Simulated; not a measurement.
A geometry relaxed with PBE0-D3(BJ)/def2-TZVP, charge 0, multiplicity 1:

```xyz
15

C      2.5618     0.0467     0.0186
C      1.1656     0.2860    -0.4431
C      0.1063    -0.4247    -0.0765
C     -1.2952    -0.1768    -0.5252
C     -2.2304     0.1541     0.6323
H      2.9675     0.9274     0.5269
H      3.2280    -0.1617    -0.8248
H      2.6133    -0.7977     0.7088
H      1.0191     1.1132    -1.1373
H      0.2474    -1.2495     0.6233
H     -1.3042     0.6359    -1.2582
H     -1.6734    -1.0672    -1.0425
H     -1.9093     1.0652     1.1424
H     -2.2412    -0.6519     1.3710
H     -3.2555     0.3010     0.2842
```

### Question
Write the SMILES and the bond lengths and angles.

### Answer
`C/C=C/CC`
Bonds (Å): C1–C2 1.490, C1–H6 1.095, C1–H7 1.095, C1–H8 1.092, C2–C3 1.327, C2–H9 1.090, C3–C4 1.492, C3–H10 1.091, C4–C5 1.524, C4–H11 1.094, C4–H12 1.097, C5–H13 1.092, C5–H14 1.093, C5–H15 1.093. Angles (°): C2–C1–H6 111.2, C2–C1–H7 111.2, C2–C1–H8 111.4, H6–C1–H7 106.6, H6–C1–H8 108.1, H7–C1–H8 108.1, C1–C2–C3 125.2, C1–C2–H9 116.4, C3–C2–H9 118.4, C2–C3–C4 125.3, C2–C3–H10 118.6, C4–C3–H10 116.1, C3–C4–C5 112.6, C3–C4–H11 109.4, C3–C4–H12 109.3, C5–C4–H11 110.0, C5–C4–H12 108.8, H11–C4–H12 106.5, C4–C5–H13 110.8, C4–C5–H14 111.0, C4–C5–H15 111.3, H13–C5–H14 107.6, H13–C5–H15 108.2, H14–C5–H15 107.8.
